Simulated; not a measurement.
Al, configuration [Ne] 3s2 4s1 (not the ground configuration). Method: scalar-relativistic Kohn-Sham, LDA (Slater exchange, VWN5 correlation), spin-polarised, spherical densities, finite nucleus; open shells are filled with parallel spins first; Fermi nuclear charge, rms radius 3.061 fm; computed with a radial shooting solver on a logarithmic mesh with Libxc functionals.

Local quantities along the radius. ELF = 1/(1 + alpha^2) is the electron localisation function; alpha = (tau - tau_W)/tau_unif compares the Pauli kinetic energy density with that of the uniform gas (summed over spins). tau is taken from the large components.

```
   r/bohr * ELF (the largest magnitude, 1, reaches the edge; | marks zero)
 0.006708 |                                                      *
 0.007686 |                                                      *
 0.008876 |                                                      *
  0.01017 |                                                      *
  0.01165 |                                                      *
  0.01346 |                                                      *
  0.01542 |                                                      *
  0.01766 |                                                      *
  0.02023 |                                                      *
  0.02337 |                                                      *
  0.02677 |                                                      *
  0.03067 |                                                      *
  0.03542 |                                                      *
  0.04058 |                                                      *
   0.0465 |                                                      *
  0.05327 |                                                      *
  0.06152 |                                                      *
  0.07048 |                                                      *
  0.08075 |                                                     *
  0.09326 |                                                    *
   0.1068 |                                                  *
   0.1224 |                                            *
   0.1402 |                                 *
    0.162 |                    *
   0.1856 |            *
   0.2126 |          *
   0.2455 |            *
   0.2813 |                   *
   0.3223 |                             *
   0.3692 |                                      *
   0.4264 |                                           *
   0.4885 |                                              *
   0.5597 |                                               *
   0.6464 |                                              *
   0.7405 |                                            *
   0.8484 |                                      *
    0.972 |                          *
    1.123 |           *
    1.286 |    *
    1.473 |    *
    1.702 |             *
     1.95 |                                    *
    2.234 |                                                  *
    2.559 |                                                   *
    2.955 |                                          *
    3.386 |              *
    3.879 |  *
     4.48 |  *
    5.133 |            *
     5.88 |                                           *
    6.737 |                                                     *
     7.78 |                                                      *
    8.914 |                                                      *
    10.21 |                                                      *
    11.79 |                                                      *
    13.51 |                                                      *
    15.48 |                                                      *
    17.74 |                                                      *
    20.48 |                                                      *
```

On this mesh the ELF has minima near r = 0.21, 1.5, 4.5 bohr, which separate the shells, and maxima near 0.56 (0.87), 2.6 (0.95).

Self-consistent cycle (total energy in hartree, residual of the potential): 1: -241.564587, 1e+00; 2: -241.625760, 7e-01; 3: -241.663880, 9e-02; 4: -241.664457, 8e-03; 5: -241.664446, 9e-03; 6: -241.664462, 2e-03; 7: -241.664463, 1e-04; 8: -241.664463, 5e-06; 9: -241.664463, 2e-06; 10: -241.664463, 8e-07; 11: -241.664463, 6e-07; 12: -241.664463, 3e-09; 13: -241.664463, 1e-09.

The calculation behind this took 0.18 s (wall time) on one thread (processor not recorded).
